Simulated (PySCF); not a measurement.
Isomers of C5H4FN.

All values: wB97X-D/def2-SVPD (PySCF) at PBE0-D3(BJ)/def2-SVP geometries, gas phase, one conformer each. Core orbitals are frozen in the response; Δα² is half the sum of the squared differences of the principal polarisabilities.

Question: Rank by mean static polarisability, highest first.
A. `[N:1]#[C:2][C:3]#[C:4][CH2:5][CH2:6][F:7]` with C4–C5–C6–F7 180°
B. `[CH:1]#[C:2][C@H:3]([C:4]#[N:5])[CH2:6][F:7]` with C2–C3–C6–F7 -61°
C. `[H]/[N:7]=[CH:6]\[C:4](=[CH:3]\[C:2]#[CH:1])[F:5]` with C3–C4–C6–N7 -5°

Answer: C (11.00 Å³), A (10.16 Å³), B (9.07 Å³).

Question: Rank by dipole moment, highest first.
A. 3-fluoropyridine (`Fc1cccnc1`)
B. `[H]/[N:7]=[CH:6]\[C:4](=[CH:3]\[C:2]#[CH:1])[F:5]` with C3–C4–C6–N7 -5°
C. `[N:1]#[C:2][C:3]#[C:4][CH2:5][CH2:6][F:7]` with C4–C5–C6–F7 180°

Answer: C (3.33 D), A (2.08 D), B (1.78 D).

All values together:

| SMILES | μ (D) | HOMO (eV) | LUMO (eV) | α (Å³) | Δα (Å³) | ΔSCF removal energy (eV) |
| --- | --- | --- | --- | --- | --- | --- |
| N#CC#CCCF | 3.33 | -10.42 | 0.22 | 10.16 | 9.71 | – |
| [H]/N=C\C(F)=C\C#C | 1.78 | -9.06 | -0.72 | 11.00 | 10.56 | – |
| Fc1cccnc1 | 2.08 | -9.45 | 0.58 | 9.24 | 5.28 | 9.73 |
| C#C[C@H](C#N)CF | 2.12 | -10.51 | 1.62 | 9.07 | 3.79 | – |

Conformers: `[N:1]#[C:2][C:3]#[C:4][CH2:5][CH2:6][F:7]` with C4–C5–C6–F7 180°; `[H]/[N:7]=[CH:6]\[C:4](=[CH:3]\[C:2]#[CH:1])[F:5]` with C3–C4–C6–N7 -5°; `[CH:1]#[C:2][C@H:3]([C:4]#[N:5])[CH2:6][F:7]` with C2–C3–C6–F7 -61°.

A dash marks a removal energy that wasn't run or isn't settled.

Run times: 4 timed runs behind this (TDDFT wB97X-D/def2-SVPD; inputs of 11 atoms) needed 22 s to 2.6 min of wall time each, on one thread of Arm Neoverse V1 or Arm Neoverse V2 (where recorded). Some hosts were shared with other jobs, which can slow a run.
